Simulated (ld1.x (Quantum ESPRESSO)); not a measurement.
magnesium (Mg) PAW: all-electron and pseudo phase curves

```json
{"Element": "Mg", "Generator": "ld1.x (Quantum ESPRESSO) 7.5", "Type": "PAW", "Functional": "BLYP", "Relativity": "scalar-relativistic", "Frozen core": "[He]", "Valence charge": "10", "Reference configuration": "2s2 2p6 3s0.5 3p0 (charge +1.5)", "Partial waves": "2s (bound): rcut 1.00, rcutus 1.35 bohr; 3s (bound): rcut 1.00, rcutus 1.35 bohr; 2p (bound): rcut 1.20, rcutus 1.30 bohr; 3p (bound, empty): rcut 1.20, rcutus 1.30 bohr; 3d channel at -0.1 Ry: rcut 1.35, rcutus 1.45 bohr; 3d channel at 2.2 Ry: rcut 1.35, rcutus 1.45 bohr", "Local potential": "all-electron potential smoothed inside 1.30 bohr (lloc = -1)", "Core correction": "Bessel-smoothed model core, default radius (core density twice the valence density)", "Augmentation charge": "BG, radius 0.95 bohr"}
```

The phase is arctan(r·u′/u) with u = r·R(r), unwrapped; energies in Ry, scanned from -9 to 5 Ry. A pole is an energy at which the radial function vanishes at the test radius. The pseudo phase is shifted by a multiple of π to meet the all-electron one at the reference energy, and phase errors are pseudo minus all-electron; the curves can meet again beyond the range given. Levels narrower than the energy grid can be missing from the lists of poles.

Problem. For each channel, where are the poles, and over which energies does the pseudopotential scatter like the atom?

Solution.

| channel | radius (bohr) | reference energy (Ry) | poles, all-electron | poles, pseudo | unbroken range about the reference energy with phases within 0.05 rad | phase error 1 Ry above the reference energy (rad) |
| --- | --- | --- | --- | --- | --- | --- |
| s | 1.60 | -1.12 | -6.66 | -6.66 | the whole range | -0.002 |
| p | 1.60 | -0.76 | -4.17 | -4.17 | the whole range | -0.000 |
| d | 1.60 | -0.10 | none | none | the whole range | +0.000 |

Phases in the d channel:

| E (Ry) | all-electron | pseudo |
| --- | --- | --- |
| -9.00 | 1.363 | 1.363 |
| -8.76 | 1.360 | 1.360 |
| -8.52 | 1.357 | 1.357 |
| -8.28 | 1.354 | 1.354 |
| -8.04 | 1.351 | 1.351 |
| -7.80 | 1.348 | 1.348 |
| -7.56 | 1.344 | 1.344 |
| -7.32 | 1.341 | 1.341 |
| -7.08 | 1.337 | 1.337 |
| -6.84 | 1.333 | 1.333 |
| -6.60 | 1.329 | 1.329 |
| -6.36 | 1.325 | 1.325 |
| -6.12 | 1.320 | 1.320 |
| -5.88 | 1.315 | 1.315 |
| -5.64 | 1.310 | 1.310 |
| -5.40 | 1.305 | 1.305 |
| -5.16 | 1.299 | 1.299 |
| -4.92 | 1.293 | 1.293 |
| -4.68 | 1.286 | 1.286 |
| -4.44 | 1.279 | 1.279 |
| -4.20 | 1.272 | 1.272 |
| -3.96 | 1.264 | 1.264 |
| -3.72 | 1.255 | 1.255 |
| -3.48 | 1.246 | 1.246 |
| -3.24 | 1.236 | 1.236 |
| -3.00 | 1.225 | 1.225 |
| -2.76 | 1.213 | 1.213 |
| -2.52 | 1.199 | 1.199 |
| -2.28 | 1.185 | 1.185 |
| -2.04 | 1.168 | 1.168 |
| -1.80 | 1.150 | 1.150 |
| -1.56 | 1.129 | 1.129 |
| -1.32 | 1.105 | 1.105 |
| -1.08 | 1.078 | 1.078 |
| -0.84 | 1.047 | 1.047 |
| -0.60 | 1.010 | 1.010 |
| -0.36 | 0.967 | 0.967 |
| -0.12 | 0.914 | 0.914 |
| 0.12 | 0.851 | 0.851 |
| 0.36 | 0.773 | 0.773 |
| 0.60 | 0.675 | 0.675 |
| 0.84 | 0.552 | 0.552 |
| 1.08 | 0.397 | 0.397 |
| 1.32 | 0.207 | 0.207 |
| 1.56 | -0.014 | -0.014 |
| 1.80 | -0.250 | -0.250 |
| 2.04 | -0.477 | -0.477 |
| 2.28 | -0.675 | -0.675 |
| 2.52 | -0.838 | -0.838 |
| 2.76 | -0.969 | -0.969 |
| 3.00 | -1.073 | -1.073 |
| 3.24 | -1.156 | -1.156 |
| 3.48 | -1.224 | -1.224 |
| 3.72 | -1.279 | -1.279 |
| 3.96 | -1.326 | -1.326 |
| 4.20 | -1.365 | -1.365 |
| 4.44 | -1.399 | -1.400 |
| 4.68 | -1.429 | -1.429 |
| 4.92 | -1.456 | -1.456 |

The calculation behind this took 2.3 s of wall time on one thread (processor not recorded).
